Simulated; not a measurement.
The numbers below are computed, except where a source is named.
Ionisation of the mendelevium ion Md3+, [Rn] 5f12, to [Rn] 5f11 as the strength of local exchange is varied. Code: a radial shooting solver on a logarithmic mesh with Libxc functionals. Model: scalar-relativistic Kohn-Sham, Slater X-alpha exchange (alpha = 2/3 is LDA exchange), no correlation, spin-polarised, spherical densities, finite nucleus; open shells are filled with parallel spins first (spin-orbit coupling, left out, can overturn this in heavy ions); Fermi nuclear charge, rms radius 5.89 fm (estimated from 0.836 A^(1/3) + 0.57 fm).

[
 {"alpha": "0.667", "E(Md3+) (hartree)": "-35579.1126", "exchange (hartree)": "-532.4562", "IE (eV)": "41.829", "-e of the level emptied (eV)": "33.648 (5f)", "<r> of it (bohr)": "1.040"},
 {"alpha": "0.807", "E(Md3+) (hartree)": "-35692.1656", "exchange (hartree)": "-646.3493", "IE (eV)": "45.830", "-e of the level emptied (eV)": "37.425 (5f)", "<r> of it (bohr)": "1.017"},
 {"alpha": "0.834", "E(Md3+) (hartree)": "-35714.0118", "exchange (hartree)": "-668.3990", "IE (eV)": "46.624", "-e of the level emptied (eV)": "38.178 (5f)", "<r> of it (bohr)": "1.013"},
 {"alpha": "0.844", "E(Md3+) (hartree)": "-35722.1065", "exchange (hartree)": "-676.5725", "IE (eV)": "46.920", "-e of the level emptied (eV)": "38.459 (5f)", "<r> of it (bohr)": "1.012"},
 {"alpha": "0.853", "E(Md3+) (hartree)": "-35729.3933", "exchange (hartree)": "-683.9319", "IE (eV)": "47.187", "-e of the level emptied (eV)": "38.712 (5f)", "<r> of it (bohr)": "1.010"},
 {"alpha": "0.949", "E(Md3+) (hartree)": "-35807.2158", "exchange (hartree)": "-762.6208", "IE (eV)": "50.086", "-e of the level emptied (eV)": "41.469 (5f)", "<r> of it (bohr)": "0.9961"},
 {"alpha": "0.951", "E(Md3+) (hartree)": "-35808.8390", "exchange (hartree)": "-764.2638", "IE (eV)": "50.147", "-e of the level emptied (eV)": "41.527 (5f)", "<r> of it (bohr)": "0.9958"},
 {"alpha": "0.975", "E(Md3+) (hartree)": "-35828.3230", "exchange (hartree)": "-783.9918", "IE (eV)": "50.886", "-e of the level emptied (eV)": "42.232 (5f)", "<r> of it (bohr)": "0.9924"}
]

NIST Atomic Spectra Database: 40.0 +/- 0.4 eV (semi-empirical). The central value is not met in this range of alpha. Open shells are spherical and high-spin; term and fine-structure splittings are not resolved. Spin-orbit splitting is averaged out at the scalar-relativistic level.

Time and hardware: 16 timed runs behind this took 0.37 to 0.41 s of wall time each (median 0.39 s), on one thread (processor not recorded).
